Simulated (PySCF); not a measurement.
All of these have the formula C5H7FSi. Level of theory: TDDFT wB97X-D/def2-SVPD, vertical, gas phase, core orbitals frozen in the response in PySCF 2.14.0, density-fitted response routines. Geometries: GFN2-xTB; one conformer of each isolated species. Triplets are in the Tamm–Dancoff approximation. 'Strongest' means the level of largest summed f among the lowest 8 singlets; it needn't be the same kind of state in each.

Question: Rank by computed energy of the strongest computed level, highest first.
A. `C#C[C@]1(F)CC[SiH2]1`
B. `C1[C@H]([C@H]([SiH2]1)F)C#C`
C. `C1=CC(=C([SiH2]1)C)F`
D. `C#C[Si@@H]1C[C@H]1CF`
E. `C#C[Si@@H]1CC[C@H]1F`

Answer: B (7.73 eV), A (7.35 eV), E (7.20 eV), D (5.81 eV), C (4.32 eV).

| SMILES | strongest (eV) | T1 (eV) | gap (eV) | f (strongest) | LUMO (eV) | S1 mainly |
| --- | --- | --- | --- | --- | --- | --- |
| C#C[C@@H]1C[SiH2][C@@H]1F | 7.73 | 5.52 | 10.95 | 0.11 | 1.50 | H→L (50%) |
| C#C[C@]1(F)CC[SiH2]1 | 7.35 | 5.12 | 10.51 | 0.09 | 1.31 | H→L (53%) |
| C#C[Si@@H]1CC[C@H]1F | 7.20 | 5.02 | 10.63 | 0.13 | 1.11 | H-1→L (44%) |
| C#C[Si@@H]1C[C@H]1CF | 5.81 | 4.52 | 9.85 | 0.22 | 1.15 | H→L+1 (84%) |
| CC1=C(F)C=C[SiH2]1 | 4.32 | 2.71 | 8.64 | 0.08 | 0.30 | H→L (98%) |

H and L stand for HOMO and LUMO.

- `C#C[C@@H]1C[SiH2][C@@H]1F`: Löwdin shares by element: HOMO carbon 70% or more (atoms not listed hold the other 30%); LUMO silicon 34%, carbon 22% or more, hydrogen 11% or more (atoms not listed hold the other 34%).
- `C#C[C@]1(F)CC[SiH2]1`: Löwdin shares by element: HOMO carbon 65% or more, silicon 12% (atoms not listed hold the other 23%); LUMO carbon 31% or more, silicon 29% (atoms not listed hold the other 40%).
- `C#C[Si@@H]1CC[C@H]1F`: Löwdin shares by element: HOMO carbon 35% or more, fluorine 17%, silicon 16% (atoms not listed hold the other 32%); LUMO carbon 52% or more, silicon 24% (atoms not listed hold the other 24%).
- `C#C[Si@@H]1C[C@H]1CF`: Löwdin shares by element: HOMO carbon 51% or more, silicon 23% (atoms not listed hold the other 26%); LUMO carbon 53% or more, silicon 25% (atoms not listed hold the other 22%).
- `CC1=C(F)C=C[SiH2]1`: Löwdin shares by element: HOMO carbon 78% or more (atoms not listed hold the other 22%); LUMO carbon 71% or more (atoms not listed hold the other 29%).

Time and hardware: 5 timed runs behind this (TDDFT wB97X-D/def2-SVPD; inputs of 14 atoms) needed 42 to 70 s of wall time each (median 60 s), on one thread of Arm Neoverse N1 or Arm Neoverse V1 (where recorded). Some hosts were shared, so the times are rough.
